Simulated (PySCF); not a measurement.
C4H2F2, SMILES C#C/C(F)=C\F. Atoms are numbered in the order given.

```xyz
8

C     -0.8584     2.1892     0.0000
C     -0.2317     1.1513     0.0000
C      0.5059    -0.0605     0.0000
F      1.8377     0.0469     0.0000
C     -0.0286    -1.2897     0.0000
F     -1.3358    -1.4747     0.0000
H     -1.4162     3.1080     0.0000
H      0.5757    -2.1999     0.0000
```

Coordinates come from a PBE0-D3(BJ)/def2-SVP optimisation. The structure was generated by enumeration; whether it is a known compound was not checked.

The numbers are results of PySCF with PBE/def2-TZVP, not measurements.

Atomic charges (e):

```tsv
atom	Löwdin	IAO	Mulliken	meta-Löwdin
C1	-0.05	-0.19	-0.10	-0.16
C2	-0.08	-0.04	-0.04	-0.05
C3	-0.34	0.22	0.10	0.22
F4	0.23	-0.24	-0.15	-0.23
C5	-0.27	0.11	0.01	0.12
F6	0.23	-0.22	-0.13	-0.21
H7	0.13	0.21	0.17	0.18
H8	0.13	0.17	0.13	0.14
```

Give the Mayer and Wiberg (Löwdin basis) orders of the bonds. (The exact figures need the calculation; the answer reports its results.)


```csv
bond,Mayer,Wiberg
C1–C2,2.63,2.86
C2–C3,1.24,1.32
C3–F4,1.13,1.72
C3–C5,1.69,1.86
C5–F6,1.13,1.82
C1–H7,0.99,0.91
C5–H8,0.97,0.86
```
